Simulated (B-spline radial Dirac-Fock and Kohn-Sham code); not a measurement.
## Ionisation of each subshell: Th

System: atomic thorium in the configuration [Rn] 6d4 (not the ground configuration); nuclear rms radius 5.7848 fm (A = 232).

Model: relaxed Dirac-Fock hole states (ΔSCF) with Breit and QED corrections and a finite nucleus. Program: a radial B-spline solver. Correlation energy is missing from these numbers. Energies are counted from the vacuum level.

All terms are in eV, carry their sign (relaxation lowers the binding energy) and add up to the binding energy; ⟨r⟩ is the mean radius of the orbital in the initial state.

```csv
subshell,−ε (Koopmans),relaxation,Gaunt,retardation,QED,binding energy,⟨r⟩ (bohr)
1s,110433.4,-104.06,-491.73,47.30,-236.81,109648.1,0.014
2s,20639.1,-62.85,-58.90,4.51,-38.60,20483.3,0.058
2p1/2,19859.4,-68.53,-99.76,9.72,-2.59,19698.3,0.048
2p3/2,16422.3,-62.85,-63.93,15.02,-4.89,16305.7,0.057
3s,5252.6,-35.92,-11.40,0.84,-9.07,5197.1,0.152
3p1/2,4899.6,-37.47,-19.50,1.56,-0.87,4843.4,0.143
3p3/2,4103.9,-34.34,-12.00,2.99,-1.29,4059.3,0.161
3d3/2,3543.8,-37.98,-8.62,0.82,0.65,3498.7,0.139
3d5/2,3381.8,-36.94,-5.98,0.90,0.25,3340.0,0.144
4s,1363.7,-17.11,-2.48,0.18,-2.37,1341.9,0.331
4p1/2,1204.7,-17.23,-4.40,0.33,-0.17,1183.2,0.330
4p3/2,997.0,-15.59,-2.39,0.69,-0.28,979.4,0.365
4d3/2,741.4,-15.80,-1.28,0.09,0.20,724.6,0.363
4d5/2,702.7,-15.31,-0.66,0.12,0.10,687.0,0.374
4f5/2,366.2,-15.99,0.23,-0.11,0.17,350.5,0.367
4f7/2,356.4,-15.73,0.51,-0.10,0.14,341.2,0.372
5s,312.6,-7.58,-0.45,0.02,-0.55,304.0,0.702
5p1/2,249.6,-7.33,-0.82,0.05,-0.01,241.5,0.733
5p3/2,202.1,-6.66,-0.37,0.13,-0.04,195.2,0.808
5d3/2,106.2,-6.05,-0.07,-0.01,0.05,100.2,0.913
5d5/2,99.07,-5.85,0.04,0.00,0.04,93.29,0.941
6s,53.92,-3.00,-0.07,0.00,-0.11,50.74,1.572
6p1/2,33.99,-2.60,-0.12,0.00,0.00,31.27,1.746
6p3/2,25.53,-2.13,-0.04,0.02,-0.01,23.37,1.965
6d,4.17,-0.72,0.01,0.00,0.00,3.45,3.514
```

For the deepest level, K (1s), the Breit terms make up -0.405 % of the binding energy, QED -0.216 % and orbital relaxation -0.095 %.

Values without a named source are computed, but for edge energies of neutral atoms, which are taken from tables.
